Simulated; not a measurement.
Species: Ca II. Configuration: [Ne] 3s2 3p5.5 4s1 4p0.5 (fractional occupations, a model configuration). Calculated with a radial shooting solver on a logarithmic mesh with Libxc functionals: scalar-relativistic Kohn-Sham, r2SCAN, spin-unpolarised, spherical densities, finite nucleus; meta-GGA in the generalised Kohn-Sham scheme; Fermi nuclear charge, rms radius 3.4776 fm.

Normalised radial functions P(r) = r R(r), r in bohr:

r              2s       3s
0.002882   0.1433   0.0513
0.003783   0.1841   0.0659
0.004966   0.2352   0.0841
0.006518   0.2981   0.1066
0.008555   0.3740   0.1337
0.01123    0.4627   0.1654
0.01474    0.5618   0.2007
0.01935    0.6649   0.2373
0.02539    0.7594   0.2706
0.03333    0.8241   0.2927
0.04375    0.8279   0.2921
0.05743    0.7313   0.2542
0.07538    0.4947   0.1645
0.09894    0.0953   0.0152
0.1299    -0.4473  -0.1831
0.1705    -1.0424  -0.3879
0.2255    -1.5421  -0.5238
0.2961    -1.7409  -0.4875
0.3886    -1.5706  -0.2259
0.5101    -1.1152   0.2232
0.6695    -0.5996   0.7098
0.8788    -0.2350   1.0126
1.153     -0.0620   0.9922
1.514     -0.0098   0.7098
1.987     -0.0008   0.3670
2.609     0.0000   0.1296
3.424     0.0000   0.0304
4.494     0.0000   0.0046
5.899     0.0000   0.0004
7.743     0.0000   0.0000
10.16      0.0000   0.0000
13.34      0.0000   0.0000

2s: eigenvalue -433.70 eV, 1 radial node at r = 0.104 bohr, <r> = 0.363 bohr, 90 % of the charge inside 0.565 bohr. 3s: eigenvalue -60.062 eV, 2 radial nodes at r = 0.101, 0.450 bohr, <r> = 1.14 bohr, 90 % of the charge inside 1.71 bohr.

Cost: the calculation behind this took 0.07 s of wall time on one thread (processor not recorded).
